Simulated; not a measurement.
All-electron atom: the actinium ion Ac5+ in [Hg] 6p4 (the NIST ground configuration). Method: scalar-relativistic Kohn-Sham, r2SCAN, spin-unpolarised, spherical densities, finite nucleus; meta-GGA in the generalised Kohn-Sham scheme; Fermi nuclear charge, rms radius 5.6697 fm; computed with a radial shooting solver on a logarithmic mesh with Libxc functionals.

Normalised radial functions P(r) = r R(r), r in bohr:

r	6p
0.0007576	0.0013
0.00101	0.0020
0.001359	0.0032
0.001812	0.0051
0.002436	0.0082
0.003249	0.0128
0.004368	0.0203
0.005873	0.0317
0.007834	0.0480
0.01053	0.0712
0.01405	0.1002
0.01889	0.1333
0.02519	0.1597
0.03387	0.1627
0.04553	0.1168
0.06073	0.0109
0.08165	-0.1356
0.1089	-0.2276
0.1464	-0.1524
0.1953	0.0957
0.2625	0.3152
0.353	0.2000
0.4708	-0.2114
0.633	-0.4900
0.8442	-0.2307
1.135	0.4120
1.514	0.8583
2.035	0.7981
2.736	0.4150
3.65	0.1204
4.907	0.0160

6p: eigenvalue -64.506 eV, 4 radial nodes at r = 0.0622, 0.177, 0.411, 0.946 bohr, <r> = 1.82 bohr, 90 % of the charge inside 2.57 bohr.

The run behind this took 0.12 s (wall time) on one thread (processor not recorded).
